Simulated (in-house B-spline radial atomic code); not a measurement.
**Ionising Bh6+ with different functionals**

Computed with an all-electron radial atomic-structure program (B-spline basis): scalar-relativistic (spin-free X2C) Hamiltonian, Fermi nucleus of rms radius 5.97332 fm, spin-polarised at highest spin, spherical fractional occupations for the functionals, and exact exchange of hybrids averaged over the configuration. The ionisation energy is the difference of two self-consistent energies, [Rn] 5f14 6d1 → [Rn] 5f14, without Breit or QED terms; ε is the level of the shell that loses the electron (its least bound occupied spin orbital). There is no spin-orbit coupling in this Hamiltonian.

```csv
method,rung,ΔSCF (eV),-ε(6d) (eV)
PBE0,global hybrid,73.73,69.02
B3LYP,global hybrid,73.94,68.83
TPSSh,global hybrid,73.51,67.82
BHandHLYP,global hybrid,73.78,70.65
r2SCAN0,global hybrid,73.42,68.87
B97-1,global hybrid,73.56,68.53
HSE06,range-separated hybrid,73.70,68.57
wB97X,range-separated hybrid,73.16,71.16
CAM-B3LYP,range-separated hybrid,73.96,70.67
LC-wPBE,range-separated hybrid,73.71,71.99
```

(1) Among the functionals, which spreads more, the ΔSCF values or the orbital energies?

(2) How do they compare with the NIST value?

Answers

(1) The orbital energies: ΔSCF values span about 0.80 eV and the orbital energies 4.17 eV; here energy differences depend much less on the functional than eigenvalues do.

(2) NIST lists 74.9 eV ± 0.5 (semi-empirical, ground level to ground level). Errors run from -1.74 to -0.94 eV. The correlated functionals all miss on the same side by more than they spread, so the cause is common to them (spin-orbit coupling, Breit-QED terms, multiplet and fine-structure energies, or a listed next ion that isn't the cheapest removal here) and closeness doesn't rank the functionals.

Cost: 10 timed runs behind this needed 0.49 to 2.8 s of wall time each (median 0.67 s), on one thread (processor not recorded).
